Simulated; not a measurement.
input.yaml

```yaml
crystal:
  periodic: [false, false, false]
  atoms:
    - { symbol: Hf, position_ang: [0.0, 0.0, 0.0] }
    - { symbol: O, position_ang: [0.0, 0.0, 2.42] }
    - { symbol: H, position_ang: [-0.9095, -0.2814, 2.7571] }
    - { symbol: Cl, position_ang: [2.3764, 0.0, -0.8392] }
    - { symbol: Cl, position_ang: [-1.1869, 2.0563, -0.8392] }
    - { symbol: Cl, position_ang: [-1.1869, -2.0563, -0.8392] }
    - { symbol: Si, position_ang: [1.5188, -2.3064, 0.9176] }
    - { symbol: H, position_ang: [0.7001, -3.509, 0.7954] }
    - { symbol: H, position_ang: [2.722, -2.4528, 0.1037] }
    - { symbol: H, position_ang: [1.8974, -2.1161, 2.3147] }
    - { symbol: H, position_ang: [0.7523, -1.1424, 2.1872] }
basis:
  gaussian: { orbitals: def2-SVP }
hamiltonian:
  xc: b3lyp
  dispersion: d4
relax:
  f_tol: 0.15
  max_steps: 25
  restrain:
    - { distance: [0, 6], at: 2.61, k: 30.0 }
    - { distance: [10, 1], at: 1.01, k: 30.0 }
    - { distance: [0, 1], at: 3.27, k: 30.0 }
    - { distance: [10, 6], at: 2.66, k: 30.0 }
```

Command:

```bash
$ dft run input.yaml --threads 4 --pin off --max-ram 5120MiB --backend cpu --events-out ev --progress --plain --runs-dir out
```

Hardware: 4 threads of Arm Neoverse V2, with other jobs on the host.

Question: Roughly how long does this run take, and how much memory?

Answer: 79 s, with a peak of 0.43 GiB, for 22 ionic steps.
